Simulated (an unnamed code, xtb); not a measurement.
Isomers of C5H11AlS in order of energy

6 gas-phase structures of C5H11AlS, from a drawn sample of its isomers (lower ones may exist). Each was relaxed with GFN2-xTB; where two conformers were screened, the lower at r2SCAN-D4/def2-SVP is listed:

A. `C[C@@H]1CCC[S][AlH]1`, a singlet
B. `C[C]1(C)CC[S][AlH]1`, a singlet
C. `C=C[C@H]1C[S@@+]([AlH3-])C1`, a singlet
D. `[CH3][Al]1[CH2]CCC[S]1`, a singlet
E. `C[S][Al]1[CH2]CC[CH2]1`, a singlet
F. `C[S][AlH][CH]1CCC1`, a singlet

Problem. Which do you expect lowest at r2SCAN-D4/def2-SVP, and how would the others follow?

Solution. Calculated order at r2SCAN-D4/def2-SVP: D (0.0), E (46.3), B (55.9), A (60.4), F (167.8), C (332.5) kJ/mol.

Energies above the lowest of each column, in kJ/mol; the last columns are at B3LYP/def2-SVP geometries and were run for some of them only (a dash: not run or not comparable):

| structure | GFN2-xTB | HF/STO-3G | r2SCAN-D4/def2-SVP | B3LYP/def2-SVP | CCSD(T)/def2-SVP + ΔMP2/def2-TZVPP |
| --- | --- | --- | --- | --- | --- |
| D | 24.3 | 0.0 | 0.0 | 0.0 | 0.0 |
| E | 56.5 | 46.2 | 46.3 | 41.9 | 41.1 |
| B | 1.3 | 73.4 | 55.9 | 59.0 | – |
| A | 0.0 | 61.5 | 60.4 | 51.7 | 52.5 |
| F | 57.2 | 186.4 | 167.8 | – | – |
| C | 80.0 | 447.5 | 332.5 | – | – |

CCSD(T)/def2-SVP + ΔMP2/def2-TZVPP puts D lowest of those it was run on; GFN2-xTB picks A. Flexible structures stand in one conformer each, not always the lowest. Frequencies (GFN2-xTB) were run for A, D, E alone. The ΔMP2 step shifts differences by up to 13.9 kJ/mol, which makes them less sure. ΔMP2 is the change of the MP2 energy from the smaller to the larger basis.

Over these structures GFN2-xTB departs from r2SCAN-D4/def2-SVP by 71.8 kJ/mol on average once a common shift is removed. The r2SCAN-D4/def2-SVP energy: about 2.3 s on a shared host (unnamed code).

Hardware used for the timed runs behind this: 4 threads of Arm Neoverse V2. The machines were shared, and the unnamed code was a development build.
